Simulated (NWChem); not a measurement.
Molecule: AlPH$_{6}$O; SMILES of its parts P.[OH][AlH2]

```xyz
9

Al    -0.6208     0.9535    -0.0973
H     -1.3192     0.9132     1.3436
H     -1.4750     0.8449    -1.4400
O      0.9138     1.7269    -0.2657
H      1.3871     2.1050     0.4767
P      0.0555    -1.5617    -0.1722
H      0.8748    -2.1652     0.8174
H      0.7532    -2.0192    -1.3190
H     -0.9941    -2.5160    -0.1760
```
Atoms are numbered in this order, from 1.

Program: NWChem. Pople sets run with spherical d functions. The geometry was optimised at PBE0/def2-SVP. Core excitations by TDA in a window of 1s orbitals, non-relativistic and unshifted: absolute energies depend strongly on the exact-exchange share.

Q: Estimate the computed values for Al K edge, BHandHLYP/6-311G**. Quantities: first 1s excitation (eV); dipole oscillator strength of the first.

A: The first 1s excitation (eV) comes out as 1545.9 and the dipole oscillator strength of the first comes out as 0.0063.
